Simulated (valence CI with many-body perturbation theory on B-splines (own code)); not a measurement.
Values are calculated unless marked as measured or tabulated.
# From CI to CI+MBPT in Ac23+

Level of theory: configuration interaction combined with many-body perturbation theory (CI+MBPT): six valence electrons over a frozen Dirac-Fock core [Kr] 4d10 4f14, radial functions for each j: 9 s, 9 p, 8 d, 6 f, 3 g, 1 h, with the one-electron correlation potential Σ1, the two-electron term Σ2, the three-electron term Σ3, Breit, model QED; selected CI, second order for the rest, scaled by the run's own slope (own B-spline code, finite nucleus).

No measured spectrum was set against this ion. As an estimate, levels hold to about 250 cm⁻¹ or 0.2 % of their energy and the worst to 1 %, as in measured heavy ions of charge 2 to 7; those with d or f electrons hold less well. Among the levels kept, up to 290 cm⁻¹ of a level comes from second order outside the variational space, and about a tenth of that is noise between levels of different J, which matters for small intervals. The list stops below the first excitations out of the core.

Each rung adds one term. CI alone is the Dirac-Coulomb CI over the frozen core; QED comes last and gives the full result, which names the levels. Energies are above (5s^2 5p1/2^2 5p3/2^2) J=2 on the same rung, in eV.

Levels are named by their leading jj configuration (3d3/2^4 stands for four electrons in 3d with j = 3/2), which in mixed levels can hold well under half, so a name can repeat and another be missing.

```csv
Level,CI alone
(5s^2 5p1/2^2 5p3/2^2) J=0,5.17
(5s^2 5p1/2 5p3/2^3) J=1,50.90
(5s^2 5p1/2 5p3/2^3) J=2,53.53
(5s^2 5p1/2^2 5p3/2 5d3/2) J=2,91.90
(5s^2 5p1/2^2 5p3/2 5d3/2) J=1,93.36
(5s^2 5p1/2^2 5p3/2 5d3/2) J=0,93.52
(5s^2 5p1/2^2 5p3/2 5d3/2) J=3,93.99
(5s^2 5p1/2^2 5p3/2 5d5/2) J=2,101.77
(5s^2 5p1/2^2 5p3/2 5d5/2) J=4,102.11
(5s^2 5p3/2^4) J=0,106.59
(5s^2 5p1/2^2 5p3/2 5d5/2) J=3,110.26
(5s^2 5p1/2^2 5p3/2 5d5/2) J=1,111.33
(5s 5p1/2^2 5p3/2^3) J=2,115.14
```

Q: What do these energies become with core correlation, Breit and QED?

A: (5s^2 5p1/2^2 5p3/2^2) J=0 4.99 (-0.176); (5s^2 5p1/2 5p3/2^3) J=1 51.52 (+0.621); (5s^2 5p1/2 5p3/2^3) J=2 54.05 (+0.511); (5s^2 5p1/2^2 5p3/2 5d3/2) J=2 92.31 (+0.408); (5s^2 5p1/2^2 5p3/2 5d3/2) J=1 93.71 (+0.355); (5s^2 5p1/2^2 5p3/2 5d3/2) J=0 93.84 (+0.327); (5s^2 5p1/2^2 5p3/2 5d3/2) J=3 94.35 (+0.357); (5s^2 5p1/2^2 5p3/2 5d5/2) J=2 102.32 (+0.549); (5s^2 5p1/2^2 5p3/2 5d5/2) J=4 102.50 (+0.386); (5s^2 5p3/2^4) J=0 107.65 (+1.058); (5s^2 5p1/2^2 5p3/2 5d5/2) J=3 109.88 (-0.381); (5s^2 5p1/2^2 5p3/2 5d5/2) J=1 111.20 (-0.131); (5s 5p1/2^2 5p3/2^3) J=2 115.18 (+0.048).

Q: How does the ionisation energy move along the ladder, and which term matters most?

A: CI alone 650.75, + Σ1 652.81, + Σ2 653.69, + Σ3 653.45, + Breit 652.98, + QED 652.92 eV. The largest step is Σ1, 2.06 eV. NIST lists 670 ± 30 eV (theoretical).

Timing: the run behind this took 7.8 min of wall time on one thread of Intel Xeon at 2.3 GHz. The host was shared, so the time is rough.
